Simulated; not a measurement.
Correlation energies from several functionals, in hartree. Species: Lr3+ [Rn] 5f14; Bh [Rn] 5f14 6d5 7s2; Ra52+ [Kr]. Method: non-relativistic Kohn-Sham, LDA (Slater exchange, Perdew-Wang correlation), spin-polarised, spherical densities, point nucleus; computed with a radial shooting solver on a logarithmic mesh with Libxc functionals. Every spin shell is full or empty, so the densities are truly spherical. Functionals are evaluated on that one density, not self-consistently.

PW92: Lr3+ -10.979; Bh -11.543; Ra52+ -4.5997
Wigner: Lr3+ -5.4643; Bh -5.7136; Ra52+ -2.0027
PBE: Lr3+ -6.6186; Bh -6.9781; Ra52+ -2.1310
LYP: Lr3+ -5.6299; Bh -5.9088; Ra52+ -2.0424
P86: Lr3+ -7.3990; Bh -7.8090; Ra52+ -2.7504
OP (B88): Lr3+ -5.5639; Bh -5.8198; Ra52+ -2.0306
TPSS: Lr3+ -6.6150; Bh -6.9718; Ra52+ -2.1354
revTPSS: Lr3+ -6.6588; Bh -7.0220; Ra52+ -2.1496
SCAN: Lr3+ -6.6791; Bh -7.0533; Ra52+ -2.1554
Tao-Mo: Lr3+ -6.5026; Bh -6.8538; Ra52+ -2.0631

Timing: 3 timed runs behind this took 0.23 to 0.51 s of wall time each, on one thread (processor not recorded).
